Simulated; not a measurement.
The neptunium ion Np+, 92 electrons, occupied as [Rn] 5f3 6d2 7s1 (not the ground configuration). Method: Dirac Kohn-Sham, LDA (Slater exchange, Perdew-Wang correlation), spin-unpolarised, spherical densities, finite nucleus; open shells fill j = l - 1/2 first; Fermi nuclear charge, rms radius 5.7436 fm; computed with a radial shooting solver on a logarithmic mesh with Libxc functionals.

Spin-orbit splittings of the eigenvalues, e(l+1/2) - e(l-1/2), with zeta = 2 splitting/(2l+1) and mean radii in bohr:

shell  occ.  splitting (eV)  zeta (eV)  <r> j=l-1/2  <r> j=l+1/2
2p        6            4034       2690      0.04496      0.05532
3p        6           932.0      621.3       0.1360       0.1546
3d       10           188.2      75.27       0.1332       0.1387
4p        6           244.6      163.1       0.3127       0.3496
4d       10           44.87      17.95       0.3458       0.3568
4f       14           11.81      3.373       0.3448       0.3502
5p        6           59.15      39.43       0.6781       0.7573
5d       10           8.836      3.535       0.8442       0.8720
5f        3           1.048     0.2995        1.319        1.355
6p        6               ?          ?        1.584        1.817
6d        2          0.7103     0.2841        2.700        2.835

Estimate the 6p splitting.

Answer. 10.13 eV (zeta = 6.754 eV).

Timing: the calculation behind this needed 0.18 s of wall time on one thread (processor not recorded).
